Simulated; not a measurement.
Reactions of CH₅FSiZn, SMILES `FC[SiH2][ZnH]`.

Gas-phase electronic energies from the program, PBE0-D4/def2-TZVP geometries. CBS: MP2 limit from def2 TZ/QZ plus the TZ coupled-cluster correction, frozen cores. This one scheme is used for every species. Double bonds are as drawn, so ΔE can hold a change between cis and trans. Functionals use def2-TZVPP. Elements past krypton have def2 core potentials. For Sn outer-core shells are correlated without core-valence functions, which leaves a few kJ/mol of doubt a bond. Scalar relativity is left out up to krypton. Each species was taken in one conformer, which may not be the lowest.

| reaction | r2SCAN-D4 (eV) | PBE-D4 (eV) | MP2/CBS(def2) (eV) | CCSD(T)/CBS(def2) (eV) |
| --- | --- | --- | --- | --- |
| `FC[SiH2][ZnH]` + `[CH3][AlH2]` → `[AlH2][SiH2][ZnH]` + `CCF` | -0.21 | -0.27 | -0.12 | -0.18 |
| `FC[SiH2][ZnH]` + `O[SiH2][SiH2][SnH3]` → `O[SiH2][SiH2][ZnH]` + `FC[SiH2][SnH3]` | 0.00 | 0.01 | 0.02 | 0.02 |
| `FC[SiH2][ZnH]` + `O[SiH2][SiH2][SiH2]F` → `O[SiH2][SiH2][ZnH]` + `FC[SiH2][SiH2]F` | 0.00 | 0.00 | 0.02 | 0.02 |
| `FC[SiH2][ZnH]` + `[SiH3]OB(Cl)Cl` → `Cl[SiH2][ZnH]` + `FCB(Cl)O[SiH3]` | -0.31 | -0.26 | -0.33 | -0.34 |
| `FC[SiH2][ZnH]` + `BOC` → `CO[BH][ZnH]` + `FC[SiH3]` | 0.55 | 0.54 | 0.53 | 0.53 |
| `FC[SiH2][ZnH]` + `OC(F)F` → `FC(F)[O][ZnH]` + `FC[SiH3]` | -0.56 | -0.40 | -0.63 | -0.59 |
| `FC[SiH2][ZnH]` + `BS` → `B[S][ZnH]` + `FC[SiH3]` | -0.74 | -0.61 | -0.86 | -0.78 |
| `FC[SiH2][ZnH]` + `[SiH3]C[O][SnH3]` → `FC[SiH2][SnH3]` + `[SiH3]C[O][ZnH]` | -0.41 | -0.38 | -0.40 | -0.36 |
| `FC[SiH2][ZnH]` + `B/C=C(/C)F` → `B[SiH2]CF` + `C/C(F)=[CH]\[ZnH]` | 0.92 | 0.95 | 0.83 | 0.84 |
| `FC[SiH2][ZnH]` + `COCSC` → `CS[CH2][ZnH]` + `CO[SiH2]CF` | -1.12 | -0.94 | -1.35 | -1.21 |

Largest T1 diagnostic: 0.017, for `B[S][ZnH]`.

Wall-clock times of runs on species here (5 to 13 atoms): PBE-D4/def2-TZVPP single point (27 runs), 0.66 to 4.4 s each; r2SCAN-D4/def2-TZVPP single point (27 runs), 1.2 to 8.5 s each; PBE0-D4/def2-TZVP relaxation (27 runs), 4.1 s to 1.9 min each; CCSD(T)/def2-TZVPP single point (17 runs), 1.5 s to 5.3 min each. They ran on 2 to 4 threads of various AMD EPYC, Arm Neoverse and Intel Xeon processors (where recorded). Some hosts were shared, so the times are rough. The program was a development build.
